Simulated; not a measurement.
Eight cases of atomisation energy with Al to Br (electronic energies, kJ/mol), geometries: B3LYP-D3(BJ)/def2-TZVP. Functionals by the program in def2-TZVPD; columns hold the difference against the high level (AFQMC by cisd_afqmc): A = CCSD(T)/CBS(cc-pV(T+d)Z,cc-pV(Q+d)Z) + [CCSDT(Q) - CCSD(T)]/cc-pV(D+d)Z + core + X2C; B = CCSD(T)/CBS(def2-TZVPP,def2-QZVPP) + [CCSDT(Q) - CCSD(T)]/def2-SVP; C = CCSD(T)/CBS(def2-TZVPP,def2-QZVPP) + [CCSDT(Q) - CCSD(T)]/def2-TZVPP. The cases were drawn at random from those of this class that have a high level and all functionals, leaving out states under which another spin lies or may lie. Left out are anions, K, Ca, elements past Kr, ionisation of Li, Na and Mg, pi-pi* triplets of linear molecules and other triplets made from a closed-shell parent. Runs that doubt their state, and full CI more than 15 mEh from coupled cluster, are set aside; a case stays where another high level and all functionals remain. AFQMC serves as high level only in triple zeta or larger, with a steady walk, a bar under 0.8 kcal/mol and agreement with other high levels or trials where they ran; where none ran, an unstable determinant or (outside 3d species) a high T1 diagnostic also bars it, so strongly correlated cases are thinned. No case was kept or dropped by the size of a functional's miss. Each difference is the functional minus the high level; affinities count positive where energy is released, gaps as the second state minus the first. Radicals and triplets start from unrestricted determinants; spin-orbit coupling is neglected. Cores are frozen in correlated methods (noble-gas shells, and filled d and f shells in the p block). Rows without X2C or -DK are non-relativistic. CBS(X,Y): correlation extrapolated as X^-3, Hartree-Fock from the larger set. A bracket is a step between two methods taken in the basis named. The functionals are non-relativistic, so their misses hold any scalar relativity. Double hybrids freeze cores in their MP2 part. '+ core + X2C': CCSD(T) terms for core correlation (cc-pwCVTZ, 1s frozen past Ne) and scalar relativity (cc-pVTZ-DK). Where a partner has so few electrons that a lower coupled-cluster level is exact, that level stands in. Spin-orbit terms, left out, reach several kcal/mol for Br and I, and more for heavier atoms.

```json
[
 {"case": "Si2H4Cl (SMILES [SiH2][SiH2]Cl, doublet)", "level": "A", "value": "1913.0", "PBE": "-31.8", "B2PLYP": "-47.2", "wB97M-V": "-6.5"},
 {"case": "SiH3Se (SMILES [SiH3][Se], doublet)", "level": "C", "value": "1273.0", "PBE": "-21.6", "B2PLYP": "-27.9", "wB97M-V": "-2.5"},
 {"case": "H2GeOCl (SMILES [OH][GeH][Cl], doublet)", "level": "B", "value": "1456.2", "PBE": "12.3", "B2PLYP": "-39.1", "wB97M-V": "-16.4"},
 {"case": "HSiOBr (SMILES O[Si]Br)", "level": "C", "value": "1343.5", "PBE": "17.2", "B2PLYP": "-30.5", "wB97M-V": "1.7"},
 {"case": "CH6OSi (methoxysilane, SMILES O(C)[SiH3])", "level": "A", "value": "3118.5", "PBE": "-20.0", "B2PLYP": "-52.2", "wB97M-V": "-8.5"},
 {"case": "GeBrCl (SMILES [Cl][Ge][Br])", "level": "C", "value": "755.9", "PBE": "32.7", "B2PLYP": "-14.8", "wB97M-V": "-2.1"},
 {"case": "HGeOCl (SMILES [OH][Ge][Cl])", "level": "C", "value": "1296.4", "PBE": "29.1", "B2PLYP": "-24.9", "wB97M-V": "-4.9"},
 {"case": "SiH2BrCl (SMILES Cl[SiH2]Br)", "level": "B", "value": "1435.3", "PBE": "-27.1", "B2PLYP": "-44.8", "wB97M-V": "-9.1"}
]
```

Over these rows, PBE: mean -1.1, mean absolute 24.0, median absolute 24.3, largest +32.7; B2PLYP: mean -35.2, mean absolute 35.2, median absolute 34.8, largest -52.2; wB97M-V: mean -6.0, mean absolute 6.5, median absolute 5.7, largest -16.4 kJ/mol. PBE lies above in 4 and below in 4 of the eight.
